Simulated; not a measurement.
The same path of BCl3 + H2 (6 atoms, charge 0, multiplicity 1) was run twice with different band settings. Lost on the way: B1–Cl2, H5–H6. Made: B1–H5, Cl2–H6.

Theory: RKS PBE-D4/def2-SVP.

Relaxed end points:

```xyz
6
Properties=species:S:1:pos:R:3
B -0.011 0.570 0.053
Cl -0.017 0.927 1.770
Cl 1.510 0.425 -0.805
Cl -1.525 0.367 -0.805
H 0.106 -2.640 0.638
H 0.054 -2.320 1.335
```

```xyz
6
Properties=species:S:1:pos:R:3
B 0.022 -0.426 -0.627
Cl 0.004 -0.068 2.582
Cl 1.522 0.418 -0.944
Cl -1.519 0.338 -0.952
H 0.051 -1.580 -0.267
H 0.039 -1.352 2.395
```

Common settings: spring 5.0 eV/Å²; optimiser quadratic models (default); start path through a guess of the saddle point; force threshold 0.05 eV/Å; iteration limit 60; end points relaxed.

| run | movable images | climbing image |
| --- | --- | --- |
| 1 | 5 | yes |
| 2 | 6 | no |

**Question.** What does each run give, and how far can it be trusted?

**Answer.** Run 1: converged after 39 iterations, highest image 1.294 eV above the first end. A vibrational analysis at the climbing image gives one clearly imaginary mode, 657i cm⁻¹: a first-order saddle point.
Run 2: converged after 42 iterations, highest image 1.281 eV above the first end. No image climbed, so the highest image needn't sit at the top of the path.
The orbitals stay closed-shell, which can raise the energy where a bond breaks towards radicals; this wasn't checked here.

Wall-clock times: PBE-D4/def2-SVP relaxation (2 runs, 6 atoms), 23 to 29 s each; PBE-D4/def2-SVP vibrational analysis, 45 s; PBE-D4/def2-SVP path search (2 runs, 6 atoms), 6.1 to 7.9 min each. They ran on one thread of Arm Neoverse V1. This isn't a like-for-like benchmark. The hosts were shared, and the program was a development build.
